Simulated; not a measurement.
Consider the formal exchange of groups at the Al–O bond: `CC(C)[O][AlH2]` + `C=CCOC=C` → `C=CC[O][AlH2]` + `C=COC(C)C`.

Gas-phase electronic energies from the program, PBE0-D4/def2-TZVP geometries. CCSD(T)/CBS adds triple-zeta CCSD(T) − MP2 to the extrapolated MP2 energy (def2 sets, frozen cores). Each species was taken in one conformer, which may not be the lowest.

`CC(C)[O][AlH2]`:

Z-matrix (Å, degrees):
```
C
C 1 1.517
H 1 1.093 2 110.9
H 1 1.091 2 110.3 3 120.4
H 1 1.094 2 110.3 3 -120.0
C 2 1.517 1 111.9 3 60.7
O 2 1.403 1 109.2 3 -174.6
H 2 1.099 1 108.1 3 -58.6
H 6 1.093 2 111.1 1 -179.7
H 6 1.093 2 110.7 1 -59.7
H 6 1.094 2 110.7 1 60.1
Al 7 1.681 2 142.1 1 -117.0
H 12 1.578 7 115.3 2 178.3
H 12 1.585 7 121.3 2 -1.9
```

`C=CCOC=C`:

Cartesian coordinates in Å:
```
C -0.112 -0.767 2.613
C 0.464 -0.017 1.686
C -0.087 0.177 0.318
O 0.942 -0.080 -0.621
C 0.623 0.086 -1.916
C -0.545 0.453 -2.435
H 0.302 -0.853 3.610
H -1.024 -1.320 2.408
H 1.382 0.522 1.905
H -0.437 1.211 0.188
H -0.937 -0.492 0.139
H 1.483 -0.128 -2.542
H -1.423 0.670 -1.843
H -0.630 0.539 -3.509
```

`C=CC[O][AlH2]`:

Z-matrix (Å, degrees):
```
C
C 1 1.493
O 1 1.404 2 110.8
H 1 1.098 2 109.5 3 -119.0
H 1 1.099 2 109.4 3 123.7
C 2 1.325 1 124.2 3 -126.2
H 2 1.088 1 115.4 3 53.5
Al 3 1.690 1 132.0 2 102.6
H 6 1.084 2 121.8 1 -179.3
H 6 1.086 2 121.3 1 0.4
H 8 1.585 3 118.7 1 6.5
H 8 1.577 3 116.2 1 -174.8
```

`C=COC(C)C`:

Z-matrix (Å, degrees):
```
C
C 1 1.511
C 1 1.516 2 112.5
O 1 1.427 2 106.3 3 -121.0
H 1 1.097 2 109.2 3 122.5
H 2 1.093 1 110.3 3 60.1
H 2 1.091 1 110.8 3 -179.8
H 2 1.092 1 110.3 3 -59.6
H 3 1.093 1 109.9 2 -55.6
H 3 1.092 1 110.2 2 63.7
H 3 1.090 1 111.5 2 -175.9
C 4 1.343 1 118.5 2 -157.6
C 12 1.331 4 129.3 1 0.4
H 12 1.086 4 109.8 1 179.9
H 13 1.081 12 118.3 4 178.6
H 13 1.081 12 124.1 4 -1.3
```

```tsv
species	CCSD(T)/CBS(def2) energy (Eh)
`CC(C)[O][AlH2]`	-436.80104
`C=CCOC=C`	-270.18883
`C=CC[O][AlH2]`	-435.55946
`C=COC(C)C`	-271.43042
```

Q: Work out ΔE.

A: ΔE = (-435.55946) + (-271.43042) − (-436.80104) − (-270.18883) = -0.00001 Eh = 0.00 eV.

Largest T1 diagnostic among the species: 0.013.

Wall times of runs on species here (12 to 16 atoms): PBE0-D4/def2-TZVP relaxation (4 runs), 9 to 75 s each on 2 to 4 threads, plus one NVIDIA H100 GPU for one of the runs; PBE0-D4/def2-TZVP vibrational analysis (3 runs), 2.5 to 4.1 min each on 2 to 4 threads, plus one NVIDIA H100 GPU for one of the runs. They ran on various AMD EPYC, Arm Neoverse and Intel Xeon processors. The hosts and some GPUs were shared, so the times are rough. The program was a development build.
